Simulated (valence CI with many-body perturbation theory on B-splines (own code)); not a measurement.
Energy levels of Cm90+

Computed by configuration interaction combined with many-body perturbation theory (CI+MBPT): four valence electrons over a frozen Dirac-Fock core [He], radial functions for each j: 11 s, 11 p, 9 d, 7 f, 5 g, 2 h, 1 i, with the one-electron correlation potential Σ1, the two-electron term Σ2, the three-electron term Σ3, Breit, model QED; selected CI, second order for the rest (own B-spline code, finite nucleus).

No measured spectrum was set against this ion. As an estimate, large intervals hold to a few tenths of a per cent, small ones and those within an open d or f shell to about a per cent. Among the levels kept, up to 270 cm⁻¹ of a level comes from second order outside the variational space, and about a tenth of that is noise between levels of different J, which matters for small intervals.

Levels 1 to 45 of 80, with energies above the lowest level, (2s^2 2p1/2^2) J=0. "Leading %" is the weight of the configuration and term that name the level; weights of strongly mixed levels are sums over their largest components and can fall short. In the jj column 3d3/2^4 stands for four electrons in 3d with j = 3/2. Lifetimes count E1, E2, E3, M1 and M2 decay at the calculated energies, and are blank where another channel may lead or the interval is too uncertain; long ones can be off by a factor of two.

```tsv
No.	Configuration	Term	J	E (× 10³ cm⁻¹)	Leading %	Lifetime	g	Leading jj
1	2s²2p²	³P	0	0.00	67			2s^2 2p1/2^2 (100 %)
2	2s²2p²	³P	1	39798	100	1.48 ps	1.446	2s^2 2p1/2 2p3/2 (100 %)
3	2s²2p²	¹D	2	39923	66	86.4 ps	1.099	2s^2 2p1/2 2p3/2 (100 %)
4	2s2p³	³P°	2	43634	50	14.7 ps	1.443	2s 2p1/2^2 2p3/2 (100 %)
5	2s2p³	¹P°	1	44666	32	5.12 fs	1.103	2s 2p1/2^2 2p3/2 (100 %)
6	2s²2p²	³P	2	80196	66	439 fs	1.268	2s^2 2p3/2^2 (99 %)
7	2s²2p²	¹S	0	80951	67	419 fs		2s^2 2p3/2^2 (99 %)
8	2s2p³	⁵S°	2	83167	51	20.6 fs	1.523	2s 2p1/2 2p3/2^2 (100 %)
9	2s2p³	³D°	3	83533	100	21.9 fs	1.261	2s 2p1/2 2p3/2^2 (100 %)
10	2s2p³	³P°	0	84406	100	6.65 fs		2s 2p1/2 2p3/2^2 (100 %)
11	2s2p³	³S°	1	84662	54	3.36 fs	1.283	2s 2p1/2 2p3/2^2 (100 %)
12	2s2p³	¹D°	2	84689	74	3.41 fs	1.014	2s 2p1/2 2p3/2^2 (100 %)
13	2s2p³	³P°	1	84748	65	6.30 fs	1.244	2s 2p1/2 2p3/2^2 (100 %)
14	2p⁴	³P	2	88744	67	3.49 fs	1.274	2p1/2^2 2p3/2^2 (99 %)
15	2p⁴	¹S	0	89513	65	3.32 fs		2p1/2^2 2p3/2^2 (99 %)
16	2s2p³	³P°	2	124280	50	6.84 fs	1.420	2s 2p3/2^3 (100 %)
17	2s2p³	¹P°	1	125310	34	2.83 fs	1.119	2s 2p3/2^3 (100 %)
18	2p⁴	³P	1	128850	100	2.27 fs	1.446	2p1/2 2p3/2^3 (100 %)
19	2p⁴	¹D	2	128980	67	2.30 fs	1.094	2p1/2 2p3/2^3 (100 %)
20	2s²2p3s	³P°	0	159620	100	1.07 fs		2s^2 2p1/2 3s (100 %)
21	2s²2p3s	³P°	1	159650	67	920 as	1.269	2s^2 2p1/2 3s (100 %)
22	2s²2p3p	³D	1	160700	74	64.3 fs	0.600	2s^2 2p1/2 3p1/2 (100 %)
23	2s²2p3p	³P	0	161350	66	37.5 fs		2s^2 2p1/2 3p1/2 (99 %)
24	2s2p²3s	⁵P	1	163220	39	1.07 fs	1.952	2s 2p1/2^2 3s (100 %)
25	2s2p²3s	³P	0	163710	67	1.12 fs		2s 2p1/2^2 3s (99 %)
26	2s2p²3p	³P°	1	164410	33	578 as	1.284	2s 2p1/2^2 3p1/2 (100 %)
27	2s2p²3p	³P°	0	164440	54	51.6 fs		2s 2p1/2^2 3p1/2 (100 %)
28	2p⁴	³P	0	169690	66	1.70 fs		2p3/2^4 (100 %)
29	2s²2p3p	³D	2	172740	51	25.4 fs	1.123	2s^2 2p1/2 3p3/2 (100 %)
30	2s²2p3p	³P	1	172750	49	30.6 fs	1.490	2s^2 2p1/2 3p3/2 (100 %)
31	2s²2p3d	³F°	2	173460	75	1.27 fs	0.722	2s^2 2p1/2 3d3/2 (100 %)
32	2s²2p3d	³D°	1	173690	50	141 as	0.822	2s^2 2p1/2 3d3/2 (100 %)
33	2s²2p3d	³P°	2	176230	24	437 as	1.369	2s 2p1/2^2 3p3/2 (50 %)
34	2s²2p3d	³F°	3	176370	45	222 as	1.075	2s^2 2p1/2 3d5/2 (100 %)
35	2s2p²3p	³D°	1	176440	29	808 as	1.147	2s 2p1/2^2 3p3/2 (100 %)
36	2s²2p3d	³P°	2	176480	24	430 as	1.371	2s^2 2p1/2 3d5/2 (50 %)
37	2s2p²3d	³D	1	177090	49	1.34 fs	0.479	2s 2p1/2^2 3d3/2 (100 %)
38	2s2p²3d	³D	2	177130	30	1.18 fs	1.069	2s 2p1/2^2 3d3/2 (100 %)
39	2s2p²3d	³D	3	179900	40	222 as	1.303	2s 2p1/2^2 3d5/2 (100 %)
40	2s2p²3d	³D	2	180080	26	222 as	1.042	2s 2p1/2^2 3d5/2 (100 %)
41	2s²2p3s	³P°	2	200230	99	1.47 fs	1.444	2s^2 2p3/2 3s (99 %)
42	2s²2p3s	¹P°	1	200330	66	760 as	1.096	2s^2 2p3/2 3s (99 %)
43	2s²2p3p	³D	2	201560	48	33.2 fs	1.114	2s^2 2p3/2 3p1/2 (98 %)
44	2s²2p3p	³P	1	201560	50	30.9 fs	1.428	2s^2 2p3/2 3p1/2 (98 %)
45	2s2p²3s	⁵P	2	202790	83	1.74 fs	1.691	2s 2p1/2 2p3/2 3s (99 %)
```

The ionisation energy to 2s²2p ²P°1/2 of the next ion comes out as 34587 eV (NIST: 34600 ± 300 eV (theoretical)). All 80 levels together are meant to be complete up to 216220 × 10³ cm⁻¹.

Timing: the run behind this took 2.9 min of wall time on one thread of AMD EPYC 7R43 (Zen 3). The host was shared with other jobs.
